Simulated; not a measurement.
The aim was a calculation of I₃In, charge +1, doublet, geometry from GFN2-xTB (such geometries of metal compounds can be far from the true shape) (a state made from the parent by changing its charge; the spin is typed, not shown lowest) (all electrons, no relativity) with HF/STO-3G.

The input:
Input:
```yaml
crystal:
  periodic: [false, false, false]
  atoms:
    - {symbol: In, position_ang: [-0.00000000, 0.00000000, 0.00000000]}
    - {symbol: I, position_ang: [2.59339744, -0.42076413, -0.82340452]}
    - {symbol: I, position_ang: [-0.95084291, -1.26327639, 2.25405818]}
    - {symbol: I, position_ang: [-1.64255453, 1.68404052, -1.43065366]}
basis:
  gaussian:
    orbitals: STO-3G
hamiltonian:
  xc: hf
total_charge: 1
magnetization: {spin_polarized: true, initial_magnetization: 1}
accuracy: tight
```

What the program printed (banner, timings and long lists left out):

```
Error: YAML parse error: error: line 15 column 1: unknown variant `tight`, expected one of low, medium, high
  --> <input>:15:1
   |
13 | total_charge: 1
14 | magnetization: {spin_polarized: true, initial_magnetization: 1}
15 | accuracy: tight
   | ^ unknown variant `tight`, expected one of low, medium, high
```

What went wrong, and how is it mended?

accuracy has a value that isn't offered. The program stops before any SCF cycle: `Error: YAML parse error: error: line 15 column 1: unknown variant 'tight', expected one of low, medium, high`. Mend: low, medium or high.
```diff
 magnetization: {spin_polarized: true, initial_magnetization: 1}
-accuracy: tight
```
The mended run converges to -26234.94940 Eh.
